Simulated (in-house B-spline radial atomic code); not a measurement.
**Lr IV (Lr3+): [Ar] 3d10 4s1 4p6 4d10 4f14 5s2 5p6 5d10 5f14 6s2 6p6 7s1 (with a hole in an inner shell)**

Method: Dirac-Kohn-Sham PBE, spherical fractional occupations, Fermi nucleus of rms radius 5.94651 fm. Calculated with a radial B-spline atomic code at the basis-set limit.

Screening seen three ways: the hydrogenic charge with the same mean radius, Z_r = [3n² - l(l+1)]/(2<r>), the one with the same energy, Z_e = n√(-2ε), and Slater's rules. Values are occupation-weighted means over j. An effective charge above Z reflects the relativistic contraction of the inner shells.

| shell | electrons | ε (eV) | <r> (bohr) | Z_r | Z_e | Slater |
| --- | --- | --- | --- | --- | --- | --- |
| 1s | 2 | -153340 | 0.01143 | 131.19 | 106.16 | 102.70 |
| 2s | 2 | -30019 | 0.04704 | 127.56 | 93.94 | 98.85 |
| 2p | 6 | -24568 | 0.04522 | 110.57 | 84.99 | 98.85 |
| 3s | 2 | -7889.7 | 0.1233 | 109.47 | 72.24 | 91.75 |
| 3p | 6 | -6385.4 | 0.129 | 96.93 | 64.99 | 91.75 |
| 3d | 10 | -4997.2 | 0.1201 | 87.46 | 57.49 | 81.85 |
| 4s | 1 | -2178.2 | 0.265 | 90.58 | 50.61 | 75.60 |
| 4p | 6 | -1678.5 | 0.2875 | 80.00 | 44.43 | 75.60 |
| 4d | 10 | -1166.8 | 0.2998 | 70.05 | 37.04 | 64.85 |
| 4f | 14 | -708.5 | 0.2879 | 62.53 | 28.86 | 53.45 |
| 5s | 2 | -537.36 | 0.5322 | 70.47 | 31.42 | 46.20 |
| 5p | 6 | -371.47 | 0.5998 | 60.85 | 26.13 | 46.20 |
| 5d | 10 | -195.46 | 0.6939 | 49.72 | 18.95 | 32.85 |
| 6s | 2 | -102.94 | 1.155 | 46.75 | 16.50 | 14.35 |
| 6p | 6 | -62.976 | 1.431 | 37.03 | 12.91 | 14.35 |
| 5f | 14 | -46.286 | 0.9354 | 33.67 | 9.22 | 21.45 |
| 7s | 1 | -27.651 | 2.738 | 26.85 | 9.98 | 5.20 |

The least bound orbital is 7s1/2 at -27.65 eV, and it is also the most diffuse (<r> = 2.738 bohr). The part-filled 4s shell lies below the filled 5f shell in orbital energy.

Spin-orbit splittings of the orbital energies (j = l + 1/2 above j = l - 1/2 when positive): 2p 6833 eV, 3p 1621 eV, 3d 304 eV, 4p 449 eV, 4d 78.59 eV, 4f 22.34 eV, 5p 121 eV, 5d 17.9 eV, 6p 20 eV, 5f 2.959 eV.

For the 1s electron the small component carries 16.7 % of the norm, the zero-frequency Breit interaction raises the level by 765.4 eV, self-energy by 565.7 eV, and vacuum polarisation lowers it by 169.4 eV.

The calculation behind this took 1.6 s of wall time on one thread (processor not recorded).
